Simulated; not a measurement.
Ligand exchange: C2H7N + GaH(CH3)(NH2) → C2H8N2 + GaH2(CH3)

Species: C2H7N `CCN`, singlet; GaH(CH3)(NH2), singlet; C2H8N2 (ethylenediamine) `NCCN`, singlet; GaH2(CH3), singlet. The partners trade H for NH2: C–H and Ga–NH2 bonds give way to C–NH2 and Ga–H.

Shapes, held fixed at every level: PBE0-D4/def2-TZVP. Flexible molecules stand in one conformer, not always the lowest. Programs: an electronic-structure code. Electronic energies: no zero-point or thermal term.

| level | kind | ΔE (kJ/mol) | less CCSD(T)/def2-TZVPP |
| --- | --- | --- | --- |
| HF/def2-SVP | Hartree–Fock | +116.7 | -15.4 |
| PBE-D4/def2-TZVPP | GGA | +125.7 | -6.4 |
| PBE0-D4/def2-TZVPP | global hybrid | +124.6 | -7.5 |
| r2SCAN0-D4/def2-TZVPP | global hybrid | +129.8 | -2.3 |
| MP2/def2-TZVPP | perturbation theory | +138.4 | +6.3 |
| CCSD/def2-TZVPP | coupled cluster or CI | +131.2 | -0.9 |
| CCSD(T)/def2-TZVPP | coupled cluster or CI | +132.1 | 0.0 |

The highest level, CCSD(T)/def2-TZVPP, gives ΔE = +132.1 kJ/mol; the levels span +116.7 to +138.4. The column of differences is taken from that level and isn't an error. No measured value is set beside it here. Relativity is left out for Ga unless named. Correlated rows may include outer-core shells of Ga, which these sets cover unevenly.

Time and hardware: 23 timed runs behind this (inputs of 7 to 12 atoms) took 1.2 s to 2.1 min of wall time each (median 3.3 s), on 2 to 4 threads of Arm Neoverse V1 (where recorded). Some hosts were shared, so the times are rough. The program was a development build.
